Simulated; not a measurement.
`CC(C)N[Si](Cl)(Cl)Cl` + NH₃ → `N[Si](Cl)(Cl)Cl` + `CC(C)N`  (ligand exchange at the Si–N bond)

Calculated with an electronic-structure code (gas phase, PBE0-D4/def2-TZVP geometries, no zero-point term in ΔE). CBS: MP2 limit from def2 TZ/QZ plus the TZ coupled-cluster correction, frozen cores. This one scheme is used for every species. Functionals use def2-TZVPP. B3LYP here is the variant with VWN-RPA as its local correlation; programs differ in this. Each species was taken in one conformer, which may not be the lowest.

Task: Is it downhill or uphill in electronic energy at CCSD(T)/CBS, and by how much? (Best estimate.)

Result: Computed: Uphill: ΔE = +10.5 kJ/mol.

Task: What do these levels give: LDA (SPW92), B3LYP-D4, PBE-QIDH, LC-ωPBE, HF/def2-SVP, CCSD/def2-SVP? (Best estimate.)

Result: Computed: LDA (SPW92) 6.1, B3LYP-D4 12.2, PBE-QIDH 6.8, LC-ωPBE 2.8, HF/def2-SVP 2.5, CCSD/def2-SVP 11.8 kJ/mol.

Largest T1 diagnostic among the species: 0.009.

At CCSD(T), def2-SVP lies +3.3 kJ/mol from the extrapolated value and def2-TZVPP +0.3 kJ/mol. The D4 term adds +12.2 kJ/mol with B3LYP and +7.9 kJ/mol with PBE0; it sums over pairs of atoms, weighted by their polarisabilities, and B3LYP, whose exchange is more repulsive, gets the larger term.

Wall-clock times of runs on species here: PBE0-D4/def2-TZVP vibrational analysis (4 runs), 7.5 s to 1.8 min each. They ran on 2 to 4 threads of AMD EPYC 7R13 or Arm Neoverse V2, plus one NVIDIA H100 GPU for one of the runs. Shared hosts and GPUs; development build.
